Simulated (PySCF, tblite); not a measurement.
Isomers of C8H15P, one GFN2-xTB conformer each. Single-point energies are computed at PBE0/pcSseg-1 (PySCF, gas phase, no added dispersion term), electronic only.

```tsv
SMILES	GFN2-xTB relative energy (kJ/mol)
C=CP1(=C)CCCCC1	171.1
C1CCP(C2CC2)CC1	0.0
C=P12CCC(CC1)CC2	57.0
CC=[P@]1(C)CC=C(C)C1	150.7
CC(C)(C)P1C=CCC1	13.2
```

Conformers: `[CH2:1]=[CH:2][P:3]1(=[CH2:4])[CH2:5][CH2:6][CH2:7][CH2:8][CH2:9]1` with C1–C2–P3–C4 -93°, C2–P3–C5–C6 -162°, P3–C5–C6–C7 62°, C5–C6–C7–C8 -66°, C6–C7–C8–C9 66°; `[CH2:1]1[CH2:2][CH2:3][P:4]([CH:5]2[CH2:6][CH2:7]2)[CH2:8][CH2:9]1` with C3–P4–C5–C6 98°, C9–C1–C2–C3 62°, C1–C2–C3–P4 -66°, C2–C3–P4–C5 160°, P4–C5–C6–C7 108°; `[CH3:1][CH:2]=[P@:3]1([CH3:4])[CH2:5][CH:6]=[C:7]([CH3:8])[CH2:9]1` with C2–P3–C5–C6 -148°, P3–C5–C6–C7 21°, C6–C7–C9–P3 -21°, C2–P3–C9–C7 169°.

Question: What does PBE0/pcSseg-1 give for the same structures?

Answer: 
```json
{"SMILES": "CC(C)(C)P1C=CCC1", "PBE0/pcSseg-1 E (Eh)": "-654.65185", "PBE0/pcSseg-1 (kJ/mol)": "0.0", "GFN2-xTB (kJ/mol)": "13.2", "point group": "C1"}
{"SMILES": "C1CCP(C2CC2)CC1", "PBE0/pcSseg-1 E (Eh)": "-654.64851", "PBE0/pcSseg-1 (kJ/mol)": "8.8", "GFN2-xTB (kJ/mol)": "0.0", "point group": "Cs"}
{"SMILES": "C=P12CCC(CC1)CC2", "PBE0/pcSseg-1 E (Eh)": "-654.62122", "PBE0/pcSseg-1 (kJ/mol)": "80.4", "GFN2-xTB (kJ/mol)": "57.0", "point group": "C1"}
{"SMILES": "CC=[P@]1(C)CC=C(C)C1", "PBE0/pcSseg-1 E (Eh)": "-654.59951", "PBE0/pcSseg-1 (kJ/mol)": "137.4", "GFN2-xTB (kJ/mol)": "150.7", "point group": "C1"}
{"SMILES": "C=CP1(=C)CCCCC1", "PBE0/pcSseg-1 E (Eh)": "-654.59188", "PBE0/pcSseg-1 (kJ/mol)": "157.4", "GFN2-xTB (kJ/mol)": "171.1", "point group": "C1"}
```

GFN2-xTB puts C1CCP(C2CC2)CC1 lowest instead; measured from each level's own lowest isomer, the values differ by up to 23.4 kJ/mol (C=P12CCC(CC1)CC2: 57.0 against 80.4). Neighbours about 10 kJ/mol apart or less (CC(C)(C)P1C=CCC1 and C1CCP(C2CC2)CC1) can change places with a better method, another conformer or zero-point energy.

Question: Which frontier levels, dipoles and rotational constants go with these structures?

Answer: 
```
              SMILES  HOMO (eV, PBE0/pcSseg-1)  LUMO (eV)  dipole (D)       A, B, C (MHz)
    CC(C)(C)P1C=CCC1                     -6.17       0.01        1.57    2268, 1087, 1025
     C1CCP(C2CC2)CC1                     -6.56       1.04        1.23  3116, 853.1, 731.7
    C=P12CCC(CC1)CC2                     -5.02       0.81        3.74    2165, 1299, 1289
CC=[P@]1(C)CC=C(C)C1                     -4.77       0.34        2.68  2231, 927.1, 853.6
     C=CP1(=C)CCCCC1                     -5.09      -0.53        2.81   2194, 1044, 975.8
```

Question: What happens when harmonic zero-point energies from GFN2-xTB frequencies are added?

Answer: 
```tsv
SMILES	ZPE (kJ/mol)	electronic (kJ/mol)	with ZPE (kJ/mol)
CC(C)(C)P1C=CCC1	546.3	0.0	0.0
C1CCP(C2CC2)CC1	553.3	8.8	15.8
C=P12CCC(CC1)CC2	548.6	80.4	82.8
CC=[P@]1(C)CC=C(C)C1	532.3	137.4	123.5
C=CP1(=C)CCCCC1	538.0	157.4	149.2
```

The zero-point energies span 21.0 kJ/mol. The order is unchanged.

Wall times with 24 atoms in the input, where recorded: PBE0/pcSseg-1 NMR shielding in PySCF (5 runs), 56 s to 2.7 min each. They ran on one thread of Arm Neoverse V1 or Arm Neoverse V2 (where recorded). The times give a sense of scale. Some hosts were shared, so the times are rough.
